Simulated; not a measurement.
Results of a calculation; reference values are marked as such.
A nucleus of charge 103.6 with 102 electrons, configuration [Rn] 5f14 7s2.

Level of theory: scalar-relativistic Kohn-Sham, PBE, spin-unpolarised, spherical densities, finite nucleus; Fermi nuclear charge, rms radius 5.95 fm (estimated from 0.836 A^(1/3) + 0.57 fm) (a radial shooting solver on a logarithmic mesh with Libxc functionals).

Energy parts (Ry):
| part | energy |
|---|---|
| total | -76141.5078 |
| kinetic | 94995.1555 |
| electron-nucleus | -197666.0534 |
| Hartree | 27705.2454 |
| exchange-correlation | -1175.8553 |

Orbitals (lengths in bohr, moments of r in powers of bohr; <r^-3> diverges for s and p1/2):
| orbital | occ. | eigenvalue (Ry) | <r> | <r^2> | <r^-3> |
|---|---|---|---|---|---|
| 1s | 2 | -11472.47 | 0.01131 | 0.0001834 | - |
| 2s | 2 | -2251.441 | 0.04743 | 0.002695 | - |
| 2p | 6 | -1778.110 | 0.04599 | 0.002602 | 80230 |
| 3s | 2 | -590.0401 | 0.1229 | 0.01735 | - |
| 3p | 6 | -462.0247 | 0.1302 | 0.01969 | 20410 |
| 3d | 10 | -370.9170 | 0.1193 | 0.01661 | 1999 |
| 4s | 2 | -161.1410 | 0.2632 | 0.07818 | - |
| 4p | 6 | -119.5491 | 0.2892 | 0.09492 | 5708 |
| 4d | 10 | -84.81985 | 0.2986 | 0.1024 | 520.9 |
| 4f | 14 | -50.52709 | 0.2869 | 0.09529 | 121.1 |
| 5s | 2 | -38.75421 | 0.5293 | 0.3132 | - |
| 5p | 6 | -25.27093 | 0.6040 | 0.4095 | 1518 |
| 5d | 10 | -13.16775 | 0.6937 | 0.5462 | 117.6 |
| 6s | 2 | -6.52921 | 1.152 | 1.483 | - |
| 6p | 6 | -3.38476 | 1.465 | 2.415 | 234.1 |
| 5f | 14 | -2.16321 | 0.9557 | 1.102 | 15.74 |
| 7s | 2 | -1.21989 | 2.954 | 9.744 | - |

The highest occupied level is 7s at -16.597 eV. Summed over all electrons, <r^2> = 64.34 bohr^2, which gives a Langevin (diamagnetic) susceptibility term of -51 x 10^-6 cm^3/mol. The electron density at the nucleus is 1.882e+07 e/bohr^3 (large components only).

Time and hardware: the run behind this took 0.2 s of wall time on one thread (processor not recorded).
